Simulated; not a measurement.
Consider the redistribution: `C[S][Ti]([Cl])([Cl])[Cl]` + `[NH2][Ge][Cl]` → `[NH2][Ti]([Cl])([Cl])[Cl]` + `C[S][Ge][Cl]`.

Computed with an electronic-structure code on PBE0-D4/def2-TZVP structures; ΔE is electronic, products minus reactants. CCSD(T)/CBS is the MP2 limit (def2-TZVPP, def2-QZVPP) plus CCSD(T) − MP2 in def2-TZVPP, frozen cores. Functionals use def2-TZVPP. HSE06 is defined as in plane-wave codes. For Ge, Ti outer-core shells are correlated without core-valence functions, which leaves a few kJ/mol of doubt a bond. Scalar relativity is left out up to krypton. Each species was taken in one conformer, which may not be the lowest.

(1) Is it downhill or uphill in electronic energy at CCSD(T)/CBS, and by how much? (Best estimate.)

(2) What do these levels give: HSE06-D4, CAM-B3LYP-D4, ωB97M-V, RPA@PBE/def2-TZVPP, CCSD(T)/def2-SVP, CCSD/def2-TZVPP? (Best estimate.)

Largest T1 diagnostic among the species: 0.026, so the coupled-cluster value is less sure than usual.

## Answers

(1) The calculation gave: Nearly level: ΔE = +0.1 kcal/mol.

(2) The calculation gave: HSE06-D4 -1.7, CAM-B3LYP-D4 -1.6, ωB97M-V -1.3, RPA@PBE/def2-TZVPP 1.1, CCSD(T)/def2-SVP 0.9, CCSD/def2-TZVPP -1.3 kcal/mol.

Leaving LDA and LC-ωPBE aside and taking each functional with its dispersion term where it has one, the values, not all of them listed here, spread over 3.2 kcal/mol, from BHLYP-D4 to B2PLYP. In def2-TZVPP, CCSD(T) changes the Hartree–Fock value by +4.2 kcal/mol (the triples alone add +1.8 kcal/mol) and MP2 changes it by +7.4 kcal/mol.

Wall times of runs on species here (5 to 9 atoms): LC-wPBE/def2-TZVPP single point (2 runs), 0.95 to 3.3 s each on 4 to 8 threads; HSE06-D4/def2-TZVPP single point (2 runs), 3.9 to 6.5 s each on 2 to 4 threads; wB97M-V/def2-TZVPP single point (4 runs), 3.3 to 20 s each on 2 to 8 threads; CCSD(T)/def2-TZVPP single point (4 runs), 10 s to 5.7 min each on 2 to 8 threads. They ran on AMD EPYC 7R43 or Arm Neoverse V2 (where recorded). Some hosts were shared, and the program was a development build.
